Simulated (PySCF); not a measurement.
Someone meant to run PySCF with CAMB3LYP/STO-3G on C3H9GeO3, charge +1, singlet, geometry from GFN2-xTB (a state made from the parent by changing its charge).

Input for PySCF:
```python
from pyscf import gto, scf, dft

mol = gto.M(
    atom='''
C    -0.743885    2.761604   -0.201252
O     0.182743    1.682910    0.022059
Ge    0.004906   -0.001139   -0.028638
O     1.337343   -0.999235    0.286038
C     2.737824   -0.717052    0.462411
O    -1.538904   -0.680313   -0.187474
C    -1.994868   -2.043486   -0.264592
H    -0.825147    2.970711   -1.267480
H    -1.728016    2.555014    0.219122
H    -0.299125    3.614932    0.313461
H     2.906817    0.189390    1.043541
H     3.123003   -1.578721    1.010176
H     3.230043   -0.641465   -0.506686
H    -3.040957   -2.000043    0.043103
H    -1.922729   -2.404153   -1.290193
H    -1.444757   -2.702504    0.406983
''',
    basis='sto-3g',
    charge=1,
    spin=0,
    verbose=3,
)

mf = dft.RKS(mol)
mf.xc = 'camb3lyp'
mf.grids.level = 0
mf.kernel()
```

What the program printed (banner, timings and long lists left out):

```
converged SCF energy = -2393.66886693021
```

### Question
What went wrong, and how is it mended?

### Answer
grids.level = 0 is too coarse. The run ends without an error, but with the wrong result: -2393.66887 Eh against -2393.61880 Eh for the correct input (-31.42 kcal/mol). Signs: electrons on the grid 82.011 in place of 82.000. Mend: leave the default.
```diff
 mf.xc = 'camb3lyp'
-mf.grids.level = 0
 mf.kernel()
```
